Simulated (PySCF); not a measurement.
**[Ce(Cp)(COT)]+ at several levels of theory**

Computed with PySCF 2.14.0 (density fitting, no spin-orbit coupling) at the geometry relaxed with PBE0:

```xyz
27
[Ce(Cp)(COT)]+ (singlet)
Ce    0.0005    0.0000    0.0634
C     1.2068    0.0000    2.4423
C     0.3728    1.1478    2.4418
C    -0.9765    0.7094    2.4410
C    -0.9765   -0.7094    2.4410
C     0.3728   -1.1478    2.4418
H     2.2977    0.0000    2.4763
H     0.7098    2.1854    2.4756
H    -1.8591    1.3506    2.4739
H    -1.8591   -1.3506    2.4739
H     0.7098   -2.1854    2.4756
C     1.8508    0.0000   -1.7387
C     1.3088   -1.3088   -1.7389
C     0.0001   -1.8508   -1.7384
C    -1.3088   -1.3087   -1.7377
C    -1.8507    0.0000   -1.7380
C    -1.3088    1.3087   -1.7377
C     0.0001    1.8508   -1.7384
C     1.3088    1.3088   -1.7389
H     2.9405    0.0000   -1.6501
H     2.0793   -2.0792   -1.6497
H     0.0001   -2.9404   -1.6491
H    -2.0792   -2.0792   -1.6483
H    -2.9403    0.0000   -1.6480
H    -2.0792    2.0792   -1.6483
H     0.0001    2.9404   -1.6491
H     2.0793    2.0792   -1.6497
```

```csv
level,basis,state,HOMO (eV),gap (eV),charge on Ce1 (e),population of f-type functions on Ce1 (polarisation alone where 4f lies in the core),dipole about the centre of mass (D),largest force component (eV/Å)
PBE0,"Ce lcecp-2-SVP with ECP46, C def2-SVP, H def2-SVP",singlet,–,–,1.11,0.10,0.21,0.01
TPSS,the same,singlet,–,–,0.96,0.09,0.13,0.39
B3LYP,the same,singlet,–,–,0.89,0.10,0.13,0.28
wB97X,the same,singlet,–,–,1.09,0.11,0.19,0.15
```

In the lcecp rows the 4f levels are missing from HOMO and gap, and the state counts the valence alone.

Charges are Mulliken's, which hang on the basis. The relaxation used the grid (50, 194), these runs (75, 302) or, all-electron (x2c bases, spin-free X2C Hamiltonian), (99, 590).

(1) What does r2SCAN with Ce lcecp-2-SVP with ECP46, C def2-SVP, H def2-SVP give here?

No frequency check is given that shows the relaxed geometry to be a minimum.

Results:

(1) state singlet, charge on Ce1 (e) 1.06, population of f-type functions on Ce1 (polarisation alone where 4f lies in the core) 0.09, dipole about the centre of mass (D) 0.23, largest force component (eV/Å) 0.20. Time: 40 s on 8 threads of Arm Neoverse V1, on a shared host, from an already converged density.
